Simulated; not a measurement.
AlCl2, SMILES `[Cl][Al-][Cl]` (lower singlet) (charge -1, multiplicity 1). This singlet lies 1.88 eV below the relaxed triplet at the level frozen-core CCSD(T)/aug-cc-pVTZ.

Cartesian coordinates (Å):
```xyz
3

Cl    -1.7345    -0.4962     0.0000
Al    -0.0018     0.9862     0.0000
Cl     1.7363    -0.4900     0.0000
```
Charge -1, spin multiplicity 1.

The restricted HF start is unstable towards unrestricted orbitals.

### Question
Give the natural occupations of the active orbitals, the CASSCF energy and the corrected energy for frozen-core SC-NEVPT2@CASSCF(2e,2o)/aug-cc-pVTZ // PBE0-D3(BJ)/def2-TZVPD.

### Answer

| Property | Value |
|---|---|
| natural occupations | 1.90, 0.10 |
| CASSCF energy | -1161.1595 Ha |
| corrected energy | -1161.6038 Ha |
